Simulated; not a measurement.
Po4+, configuration [Hg]. Calculated with a radial shooting solver on a logarithmic mesh with Libxc functionals: non-relativistic Kohn-Sham, exchange-only PBE, spin-polarised, spherical densities, point nucleus; relativity is left out, which matters for an element this heavy.

X-ray form factor f0, the Fourier transform of the density (f0(0) = 80):

sin(theta)/lambda (1/angstrom)  f0 (electrons)
0.05                                    79.277
0.1                                     77.240
0.15                                    74.222
0.2                                     70.623
0.25                                    66.792
0.3                                     62.971
0.4                                     55.863
0.5                                     49.771
0.6                                     44.704
0.8                                     36.876
1                                       30.788
1.25                                    24.614
1.5                                     20.027
2                                       14.935

Cost: the run behind this needed 0.28 s on one thread (processor not recorded).
